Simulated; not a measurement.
`O=C(S)N[SiH3]` + `O=C[SeH]` → `O=C[Se]C(=O)S` + `N[SiH3]`  (substitution at a C–N bond)

Calculated with an electronic-structure code (gas phase, PBE0-D4/def2-TZVP geometries, no zero-point term in ΔE). CCSD(T)/CBS is the MP2 limit (def2-TZVPP, def2-QZVPP) plus CCSD(T) − MP2 in def2-TZVPP, frozen cores. This one scheme is used for every species. DFT in def2-TZVPP. For Se outer-core shells are correlated without core-valence functions, which leaves a few kJ/mol of doubt a bond. Scalar relativity is left out up to krypton. One conformer a species, not always the lowest.

CCSD(T)/CBS gives +49.0 kJ/mol.

Q: Another level gave +60.4 kJ/mol. Which?
A. PBE-D4/def2-TZVPP
B. PBE0/def2-TZVPP
C. B2PLYP/def2-TZVPP
D. ωB97X-V/def2-TZVPP

A: D. ωB97X-V 60.4, PBE0 55.1, B2PLYP 50.3, PBE-D4 42.3 kJ/mol.

Largest T1 diagnostic among the species: 0.017.

From PBE to PBE0 (25 % exact exchange), in def2-TZVPP and without D4, ΔE moves by +11.3 kJ/mol. In def2-TZVPP, CCSD(T) changes the Hartree–Fock value by −29.8 kJ/mol (the triples alone add −6.4 kJ/mol) and MP2 changes it by −35.0 kJ/mol.

CCSD(T)/CBS has its own doubt, a few kJ/mol and more with outer-core shells, so smaller differences from it don't rank the levels.

Wall times of runs on species here (5 to 10 atoms): PBE-D4/def2-TZVPP single point (4 runs), 0.65 to 3.2 s each; CCSD(T)/def2-TZVPP single point (4 runs), 3.6 s to 6.2 min each. They ran on 2 to 4 threads of various Arm Neoverse processors (where recorded). Some hosts were shared, so the times are rough. The program was a development build.
